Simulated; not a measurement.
Species: H6BNO, charge 0, singlet. H6BNO (SMILES BO.N).
B3LYP-D3(BJ)/def2-TZVP minimum from the program:
```
B
O 1 1.4360
H 2 0.9586 1 112.20
H 1 1.2125 2 113.72 3 -144.64
H 1 1.2148 4 114.50 2 -137.38
N 1 1.7098 4 101.44 5 -110.57
H 6 1.0162 1 111.62 4 54.70
H 6 1.0162 7 108.88 1 -123.40
H 6 1.0165 7 108.82 8 -117.43
```
Charge 0, spin multiplicity 1.

Total energies in hartree. Radicals and triplets start from unrestricted determinants; spin-orbit coupling is neglected. Cores are frozen in correlated methods. No relativity. For partners of very few electrons the exact lower level stands in for a higher one.

| species | HF/cc-pVTZ | CCSD(T)/cc-pVTZ | HF/cc-pVQZ | CCSD(T)/cc-pVQZ | CCSD(T)/cc-pVDZ | CCSDT(Q)/cc-pVDZ |
|---|---|---|---|---|---|---|
| 1: H6BNO (SMILES BO.N) | -157.59405 | -158.24278 | -157.60630 | -158.29376 | -158.06305 | -158.06472 |
| 2: B (doublet) | -24.53207 | -24.59810 | -24.53297 | -24.60084 | -24.58941 | -24.58977 |
| 3: H (doublet) | -0.49981 | -0.49981 | -0.49995 | -0.49995 | -0.49928 | -0.49928 |
| 4: O (triplet) | -74.81176 | -74.97396 | -74.81729 | -74.99357 | -74.90995 | -74.91013 |
| 5: N (quartet) | -54.40069 | -54.51471 | -54.40372 | -54.52482 | -54.47850 | -54.47866 |

Task: Work out the atomisation energy (electronic, to ground-state atoms) in kcal/mol: take Hartree-Fock from cc-pVQZ, extrapolate the CCSD(T) correlation energy as X^-3 (X = 3, 4), and add CCSDT(Q) - CCSD(T) in cc-pVDZ. 1 hartree = 627.51 kcal/mol.

Result: 
Species 1: correlation (64·(-0.68746) - 27·(-0.64873))/37 = -0.71572; step -0.00167; E1 = -157.60630 + (-0.71572) + (-0.00167) = -158.32369
Species 2: correlation (64·(-0.06787) - 27·(-0.06603))/37 = -0.06921; step -0.00036; E2 = -24.53297 + (-0.06921) + (-0.00036) = -24.60254
Species 3: correlation (64·(0.00000) - 27·(0.00000))/37 = 0.00000; step +0.00000; E3 = -0.49995 + (0.00000) + (+0.00000) = -0.49995
Species 4: correlation (64·(-0.17628) - 27·(-0.16220))/37 = -0.18655; step -0.00018; E4 = -74.81729 + (-0.18655) + (-0.00018) = -75.00402
Species 5: correlation (64·(-0.12110) - 27·(-0.11402))/37 = -0.12627; step -0.00016; E5 = -54.40372 + (-0.12627) + (-0.00016) = -54.53015
-1·E1 +1·E2 +6·E3 +1·E4 +1·E5 = 1.18728 hartree = 745.0 kcal/mol.
